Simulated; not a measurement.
Consider the isomerisation: `CN1BCC1` → `C=CB(C)N`.

Program: an electronic-structure code. Geometries: PBE0-D4/def2-TZVP. ΔE: electronic, gas phase. CCSD(T)/CBS is the MP2 limit (def2-TZVPP, def2-QZVPP) plus CCSD(T) − MP2 in def2-TZVPP, frozen cores. One conformer a species, not always the lowest.

| species | MP2/def2-TZVPP energy (Eh) |
| --- | --- |
| `CN1BCC1` | -198.28968 |
| `C=CB(C)N` | -198.33142 |

Question: Work out ΔE.

Answer: ΔE = (-198.33142) − (-198.28968) = -0.04174 Eh = -109.6 kJ/mol. CCSD(T)/CBS gives -117.4 kJ/mol.

Largest T1 diagnostic among the species: 0.013.

In def2-TZVPP, CCSD(T) changes the Hartree–Fock value by +13.3 kJ/mol (the triples alone add +0.2 kJ/mol) and MP2 changes it by +18.6 kJ/mol. At CCSD(T), def2-SVP lies +23.0 kJ/mol from the extrapolated value and def2-TZVPP +2.6 kJ/mol. From BLYP to BHLYP (50 % exact exchange), in def2-TZVPP and without D4, ΔE moves by +7.9 kJ/mol.

Wall-clock times of runs on species here: CCSD(T)/def2-TZVPP single point (2 runs), 2.2 to 2.8 min each. They ran on 4 threads of Arm Neoverse V1 or Arm Neoverse V2. Shared hosts; development build.
